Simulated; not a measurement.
Reaction (redistribution): `[SiH3]BS[SiH3]` + `BB1CC1` → `[SiH3]BB1CC1` + `BS[SiH3]`

Isolated molecules relaxed with PBE0-D4/def2-TZVP; ΔE leaves out vibrations. CCSD(T)/CBS is the MP2 limit (def2-TZVPP, def2-QZVPP) plus CCSD(T) − MP2 in def2-TZVPP, frozen cores. Functionals use def2-TZVPP. Each species was taken in one conformer, which may not be the lowest.

| level | ΔE (kJ/mol) |
| --- | --- |
| PBE-D4 | -14.8 |
| r2SCAN-D4 | -15.1 |
| PBE0-D4 | -12.7 |
| ωB97X-V | -9.6 |
| CCSD(T)/def2-TZVPP | -11.8 |
| HF/def2-QZVPP | -5.1 |
| MP2/def2-QZVPP | -11.0 |
| HF/CBS(def2) | -5.2 |

(1) What does CCSD(T)/CBS give? (Estimate.)

Largest T1 diagnostic among the species: 0.016.

## Answers

(1) Computed: -11.0 kJ/mol. The listed levels differ from it by -3.8, -4.1, -1.7, 1.4, -0.8, 5.9, 0.0, 5.8 kJ/mol.

In def2-TZVPP, CCSD(T) changes the Hartree–Fock value by −6.8 kJ/mol (the triples alone add −1.5 kJ/mol) and MP2 changes it by −6.4 kJ/mol.

CCSD(T)/CBS has its own doubt, a few kJ/mol and more with outer-core shells, so smaller differences from it don't rank the levels.

Wall-clock times of runs on species here (8 to 13 atoms): PBE-D4/def2-TZVPP single point (4 runs), 1.9 to 2.8 s each; PBE0-D4/def2-TZVP vibrational analysis (3 runs), 72 s to 2 min each. They ran on 2 to 4 threads of various AMD EPYC and Arm Neoverse processors (where recorded). Some hosts were shared, so the times are rough. The program was a development build.
